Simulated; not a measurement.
Charge is removed step by step from the 4p down level of the plutonium ion Pu45+, starting from [Ar] 3d10 4s2 4p(up 3, down 3) 4d10 4f3. Calculated with a radial shooting solver on a logarithmic mesh with Libxc functionals: scalar-relativistic Kohn-Sham, r2SCAN, spin-polarised, spherical densities, finite nucleus; open shells are filled with parallel spins first (spin-orbit coupling, left out, can overturn this in heavy ions); meta-GGA in the generalised Kohn-Sham scheme; Fermi nuclear charge, rms radius 5.8948 fm.

removed (e)  E - E(0) (eV)  eigenvalue (eV)  E minus straight line (eV)
0                    0.000          -2912.7                       0.000
0.1                 291.33          -2919.7                      -3.131
0.2                 583.36          -2926.6                      -5.567
0.3                 876.09          -2933.6                      -7.306
0.4                 1169.5          -2940.5                      -8.350
0.5                 1463.6          -2947.5                      -8.697
0.6                 1758.4          -2954.5                      -8.349
0.7                 2054.0          -2961.4                      -7.305
0.8                 2350.2          -2968.4                      -5.565
0.9                 2647.1          -2975.3                      -3.130
1                   2944.7          -2982.3                       0.000

Removing the whole electron costs 2944.7 eV by Delta-SCF, against 2912.7 eV from minus the eigenvalue at the starting occupation. Slater's transition state (half an electron removed) gives 2947.5 eV. Integrating minus the eigenvalue over the occupation (Janak's theorem) gives 2947.5 eV. In this scalar-relativistic scheme the density is built from large components alone, so the theorem holds only approximately. The mean slope of the eigenvalue, de/dn, is 69.6 eV per electron.

Run times: 11 timed runs behind this needed 0.22 to 0.24 s of wall time each (median 0.22 s), on one thread (processor not recorded).
